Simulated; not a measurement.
Geometry (Å), basis 6-31G*:
```xyz
4

F     -0.89057    -1.27322    -0.24797
As     0.08679     0.12408     0.02417
F      1.73540    -0.60399     0.07682
F     -1.16304     1.42226     0.08254
```

Output of a run of the program:

```
WARN dft: RAYON_NUM_THREADS=1 ignored (pool sized by the plan → 1); use --threads N
Functional definition: HF
integrals: 0.10 GiB planned
706 factors; integrals over basis functions are off by at most 5.5e-4 eV
mean field: 0.39 GiB planned
mean field evaluation 1: about -68900.3809 eV, gradient 2.7e1 eV
mean field evaluation 2: about -68900.4084 eV, gradient 2.7e1 eV
mean field evaluation 4: about -68903.4546 eV, gradient 2.5e0 eV
mean field evaluation 8: about -68903.5338 eV, gradient 3.0e-1 eV
mean field evaluation 16: about -68900.3787 eV, gradient 2.7e1 eV
mean field -68903.53630130 eV, -2532.1582545784 hartree, gradient 2.2e-6 eV, S^2 2.033841; 0 other end points of the search recorded, 0 dependent functions left out
17 core orbitals not correlated
reference -68903.53630130 eV, -2532.1582545784 hartree; 14, 12 occupied and 49, 51 virtual orbitals, 706 factors
second order -16.61133126 eV of doubles, -0.00000000 eV of singles
coupled cluster: 0.32 GiB planned
cycle   1  -16.23737864 eV  change    3.7e-1 eV  update   1.2e-1
cycle   2  -16.69149910 eV  change   -4.5e-1 eV  update   3.8e-2
cycle   3  -16.83175489 eV  change   -1.4e-1 eV  update   2.3e-2
cycle   4  -16.82925921 eV  change    2.5e-3 eV  update   6.1e-3
cycle   5  -16.82474449 eV  change    4.5e-3 eV  update   3.0e-3
cycle   6  -16.82529264 eV  change   -5.5e-4 eV  update   1.2e-3
cycle   7  -16.82547012 eV  change   -1.8e-4 eV  update   6.6e-4
cycle   8  -16.82552463 eV  change   -5.5e-5 eV  update   3.3e-4
cycle   9  -16.82565263 eV  change   -1.3e-4 eV  update   1.5e-4
cycle  10  -16.82559861 eV  change    5.4e-5 eV  update   5.9e-5
cycle  11  -16.82559649 eV  change    2.1e-6 eV  update   2.8e-5
perturbative correction -0.39054605 eV, -0.0143523025 hartree
Total energy: -68920.75244383 eV, -2532.7909361469 hartree
```

Task: Write an input that produces this run.

Result: The 14 and 12 occupied orbitals and S^2 of 2.03 mark a triplet. This is an excited state of AsF3, whose ground state is a closed-shell singlet. One answer among several that fit:
Input:
```yaml
crystal:
  periodic: [false, false, false]
  atoms:
    - {symbol: F, position_ang: [-0.89057474, -1.27322124, -0.24797062]}
    - {symbol: As, position_ang: [0.08678798, 0.12407751, 0.02416515]}
    - {symbol: F, position_ang: [1.73539527, -0.60398716, 0.07682291]}
    - {symbol: F, position_ang: [-1.16304310, 1.42225755, 0.08254218]}
basis:
  gaussian:
    orbitals: 6-31G*
magnetization: {spin_polarized: true, initial_magnetization: 2}
correlation: {method: ccsd_t, electrons: outside_noble_gas}
```
